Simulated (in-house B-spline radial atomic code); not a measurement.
# LDA VWN5 excitations of the lawrencium ion Lr⁺

Method: LDA VWN5. Computed with a B-spline radial code for spherical atoms: linear response of the closed shell [Rn] 5f14 7s2 with the functional's adiabatic kernel; scalar-relativistic (spin-free one-electron X2C), finite nucleus, no spin-orbit coupling, no double excitations, S, P, D and F terms only; shells from n = 5 respond. Only terms of natural parity with L up to 3 were computed.

Spin-orbit coupling is strong here, so these LS terms don't match observed levels.

Command:
```bash
python run_td.py task.json out
```
Settings (radii: box in bohr, nucleus in fm):
```
Z                        103
electrons                102
configuration            [Rn] 5f14 7s2
hamiltonian              x2c
method                   lda,vwn
box_radius               41.61
rms_radius               5.94651
intervals                73
```

Cost of the run: 1.9 s on 1 thread of Intel(R) Xeon(R) Platinum 8259CL CPU @ 2.50GHz (Skylake/Cascade Lake), on a shared host.

The lowest states, in the order of their Tamm-Dancoff energies; the method's threshold (minus the highest occupied level) is 11.683 eV. Labels give the largest channel, * marks a mixed state, and oscillator strengths are full-response dipole values. Semilocal kernels can invert the small singlet-triplet splittings of Rydberg terms. Energies in eV:

```json
{"state": "7s → 6d 3D", "full response": "2.804", "Tamm-Dancoff": "2.861", "oscillator strength": "-"}
{"state": "7s → 6d 1D", "full response": "3.829", "Tamm-Dancoff": "3.888", "oscillator strength": "-"}
{"state": "7s → 7p 3P", "full response": "5.010", "Tamm-Dancoff": "5.041", "oscillator strength": "-"}
{"state": "7s → 7p 1P", "full response": "6.188", "Tamm-Dancoff": "6.313", "oscillator strength": "2.03"}
{"state": "7s → 8s 3S", "full response": "8.386", "Tamm-Dancoff": "8.389", "oscillator strength": "-"}
{"state": "7s → 8s 1S", "full response": "8.578", "Tamm-Dancoff": "8.592", "oscillator strength": "-"}
{"state": "7s → 7d 1D", "full response": "9.526", "Tamm-Dancoff": "9.530", "oscillator strength": "-"}
{"state": "7s → 7d 3D", "full response": "?", "Tamm-Dancoff": "?", "oscillator strength": "-"}
{"state": "7s → 8p 3P", "full response": "?", "Tamm-Dancoff": "?", "oscillator strength": "-"}
{"state": "7s → 8p 1P", "full response": "9.807", "Tamm-Dancoff": "9.819", "oscillator strength": "0.0525"}
```

(1) Where does 7s → 7d 3D lie?

(2) Where does 7s → 8p 3P lie?

(3) How large is the singlet-triplet splitting of 7s → 6d (D terms) in Tamm-Dancoff?

(4) What polarisabilities and dispersion coefficient does the method give?

Answers

(1) At 9.643 eV in full response, 9.644 eV in Tamm-Dancoff.

(2) At 9.748 eV in full response, 9.751 eV in Tamm-Dancoff.

(3) 1.03 eV, from the unrounded values.

(4) Dipole 46.96 bohr³, quadrupole 655.9 bohr⁵, C6 478.7 hartree·bohr⁶ for two such species.
